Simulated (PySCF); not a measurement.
Level of theory and proton affinities: 1,1,1-trifluoroacetone

Structure: `CC(=O)C(F)(F)F` (C3H3F3O). Atom numbers as in the mapped SMILES `[CH3:1][C:2](=[O:3])[C:4]([F:5])([F:6])[F:7]`.

All levels share the PBE0-D3(BJ)/def2-SVP structures and the PBE0-D3(BJ)/def2-SVP thermal terms; only the single-point energies (PySCF) change. Values are proton affinities (298 K, kJ/mol).

Measured (NIST Chemistry WebBook): proton affinity (−ΔH) 724 kJ/mol.

| level | O3 |
| --- | --- |
| HSE06/ma-def2-SVP | 724 |
| ωB97X-D3(BJ)/def2-TZVP | 739 |

The spread: 14 kJ/mol, from 724 to 739.

Differences come from unrounded values, so a last digit can differ from that of the printed terms.

---

## Level of theory and proton affinities: ethyl vinyl ether

Structure: `C=COCC` (C4H8O). Atom numbers as in the mapped SMILES `[CH2:1]=[CH:2][O:3][CH2:4][CH3:5]`.

All levels share the PBE0-D3(BJ)/def2-SVP structures and the PBE0-D3(BJ)/def2-SVP thermal terms; only the single-point energies (PySCF) change. Values are proton affinities (298 K, kJ/mol).

At M06-2X/def2-TZVP (grid 3):
| quantity | value |
| --- | --- |
| C1 | 854 |
| O3 | 766 |

What does ωB97X-D3(BJ)/def2-TZVP give?

C1: 880 (change 27); O3: 781 (change 14).

Differences come from unrounded values, so a last digit can differ from that of the printed terms.

---

**How the method moves the proton affinities of 1,2-dimethylimidazole**

Structure: `Cc1nccn1C` (C5H8N2). Non-hydrogen atoms are numbered in `[CH3:1][c:2]1[n:3][cH:4][cH:5][n:6]1[CH3:7]`. These are map numbers, not IUPAC locants.

All levels share the PBE0-D3(BJ)/def2-SVP structures and the GFN2-xTB thermal terms; only the single-point energies (PySCF) change. Values are proton affinities (298 K, kJ/mol).

At B97-2/def2-SVP:
| quantity | value |
| --- | --- |
| N3 | 1012 |
| N6 | 786 |

**Question.** What does ωB97X-D3(BJ)/def2-TZVP give?

**Answer.** N3: 1003 (change -9); N6: 803 (change 17).

Note: def2-SVP is a small basis, whose errors can reach tens of kJ/mol.

Run times: 6 timed runs behind this (inputs of 10 to 15 atoms) needed 36 s to 14 min of wall time each (median 3.3 min), on one thread of various AMD EPYC and Arm Neoverse processors. The hosts were shared with other jobs.
